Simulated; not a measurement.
Results of a calculation; reference values are marked as such.
Ionisation ladder of mendelevium, from Md24+ to Md45+. Each ion is in the ground configuration listed by NIST, and IE = E(next ion) - E(this ion). Code: a radial shooting solver on a logarithmic mesh with Libxc functionals. Model: scalar-relativistic Kohn-Sham, SCAN, spin-polarised, spherical densities, finite nucleus; open shells are filled with parallel spins first (spin-orbit coupling, left out, can overturn this in heavy ions); meta-GGA in the generalised Kohn-Sham scheme; Fermi nuclear charge, rms radius 5.89 fm (estimated from 0.836 A^(1/3) + 0.57 fm).

species,configuration,E (hartree),"IE, Delta-SCF (eV)",-e(HOMO) (eV),HOMO,"IE, NIST (eV)",kind,error (eV)
Md24+,[Xe] 4f14 5d9,-35408.4660,700.69,684.96,5d down,690,theory,+10.7
Md25+,[Xe] 4f14 5d8,-35382.7162,733.43,717.60,5d down,723,theory,+10.4
Md26+,[Xe] 4f14 5d7,-35355.7633,766.35,750.46,5d down,760,theory,+6.4
Md27+,[Xe] 4f14 5d6,-35327.6004,799.35,783.49,5d down,794,theory,+5.4
Md28+,[Xe] 4f14 5d5,-35298.2247,844.97,828.42,5d up,828,theory,+17.0
Md29+,[Xe] 4f14 5d4,-35267.1728,879.51,862.87,5d up,885,theory,-5.5
Md30+,[Xe] 4f14 5d3,-35234.8514,914.24,897.54,5d up,920,theory,-5.8
Md31+,[Xe] 4f14 5d2,-35201.2537,949.16,932.39,5d up,958,theory,-8.8
Md32+,[Xe] 4f14 5d1,-35166.3728,984.17,967.40,5d up,994,theory,-9.8
Md33+,[Xe] 4f14,-35130.2053,1198.2,1180.8,5p,1160,theory,+38.2
Md34+,[Kr] 4d10 4f14 5s2 5p5,-35086.1716,1235.8,1217.7,5p down,1210,theory,+25.8
Md35+,[Kr] 4d10 4f14 5s2 5p4,-35040.7580,1273.1,1256.4,5p down,1250,theory,+23.1
Md36+,[Kr] 4d10 4f14 5s2 5p3,-34993.9732,1322.7,1304.9,5p up,1290,theory,+32.7
Md37+,[Kr] 4d10 4f14 5s2 5p2,-34945.3653,1361.1,1342.7,5p up,1430,theory,-68.9
Md38+,[Kr] 4d10 4f14 5s2 5p1,-34895.3471,1399.3,1382.2,5p up,1480,theory,-80.7
Md39+,[Kr] 4d10 4f14 5s2,-34843.9245,1631.9,1613.7,5s,1620,theory,+11.9
Md40+,[Kr] 4d10 4f14 5s1,-34783.9546,1678.5,1660.2,5s up,1660,theory,+18.5
Md41+,[Kr] 4d10 4f14,-34722.2724,2005.1,1968.7,4f,1840,theory,+165.1
Md42+,[Kr] 4d10 4f13,-34648.5853,2080.3,2043.5,4f down,1930,theory,+150.3
Md43+,[Kr] 4d10 4f12,-34572.1366,2156.3,2119.1,4f down,2020,theory,+136.3
Md44+,[Kr] 4d10 4f11,-34492.8946,2233.1,2195.5,4f down,2110,theory,+123.1
Md45+,[Kr] 4d10 4f10,-34410.8289,2310.8,2272.8,4f down,2200,theory,+110.8

Reference values: NIST Atomic Spectra Database (exp. = measured, semi-emp. = semi-empirical, theory = theoretical value adopted there). The ionisation energy per charge of the ion left behind rises most, in proportion, at Md33+ ([Xe] 4f14), from 29.823 to 35.242 eV. Open shells are spherical and high-spin; term and fine-structure splittings are not resolved. Spin-orbit splitting is averaged out at the scalar-relativistic level.

Run times: 23 timed runs behind this took 0.21 to 0.28 s of wall time each (median 0.26 s), on one thread (processor not recorded).
